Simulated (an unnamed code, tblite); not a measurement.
Isomers of Cd₃Te₃ (singlet), found by a short tight-binding search and relaxed with PBE-D4/def2-SVP in the unnamed code.

In the def2 sets Cd, Te take a core potential; there is no spin–orbit coupling. The xTB rows come from tblite. Correlated methods freeze 12 core orbitals; core or outer-core shells of Cd, Te are correlated, in sets that lack core-valence functions.

Other spin states weren't relaxed.

A:

```xyz
6

Cd   -1.184    1.543    0.880
Cd    1.467    0.257    1.528
Cd   -0.498   -2.734   -3.383
Te    1.216   -1.210   -0.748
Te   -1.281    0.011   -1.365
Te    0.280    2.133    3.088
```

B:

```xyz
6

Cd   -1.641    0.857    0.427
Cd    1.352    0.718   -0.390
Cd    1.487   -1.573    1.669
Te    0.136    2.823    0.899
Te    0.319   -1.077   -2.229
Te   -1.653   -1.747   -0.377
```

Estimate their order by electronic energy at r2SCAN0-D4/def2-TZVP, counted from the lowest.

B (0.00) < A (0.21), in eV.

Do the other levels pick the same lowest one?

All that were run do. Energies above each level's lowest (eV):

| level | A | B |
| --- | --- | --- |
| GFN1-xTB | 0.21 | 0.00 |
| GFN2-xTB | 0.60 | 0.00 |
| HF/def2-TZVP | 0.08 | 0.00 |
| PBE-D4/def2-TZVP | 0.23 | 0.00 |
| BLYP-D4/def2-TZVP | 0.23 | 0.00 |
| r2SCAN-D4/def2-TZVP | 0.22 | 0.00 |
| PBE0-D4/def2-TZVP | 0.23 | 0.00 |
| r2SCAN0-D4/def2-TZVP | 0.21 | 0.00 |
| MP2/def2-TZVP | 0.16 | 0.00 |
Point groups (tolerance 0.1 Å): A Cs, B not assigned. Lower isomers may exist.

Cost (inputs of 6 atoms), wall time on AMD EPYC 7R13: r2SCAN0-D4/def2-TZVP single point in the unnamed code (2 runs), 27 to 29 s each on 2 threads. The hosts were shared, so the times are rough. The unnamed code was a development build.
